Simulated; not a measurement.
Results at the PBE0-D4/def2-TZVP geometry: HOMO energy (B3LYP/def2-TZVPP) -6.88 eV; HOMO–LUMO gap (PBE/def2-TZVPP) 3.85 eV; HOMO energy (PBE/def2-TZVPP) -5.91 eV.

Each molecule was computed in one conformer, which needn't be the lowest.

Q: Which molecule gave them?
A. `BS[SiH](C)Cl`
B. `CS[SiH2]BCl`
C. `S[SiH2]BCCl`
D. `F[SiH](S)[GeH3]`

A: C. The others give `BS[SiH](C)Cl`: -8.08, 4.62, -7.18; `F[SiH](S)[GeH3]`: -7.62, 5.56, -6.67; `CS[SiH2]BCl`: -6.59, 2.37, -5.63.

B3LYP here is the variant with VWN-RPA as its local correlation; programs differ in this.

Wall-clock time of a run on species here: PBE0-D4/def2-TZVP vibrational analysis, 1.8 min. It ran on 4 threads (processor not recorded). Development build of the program.
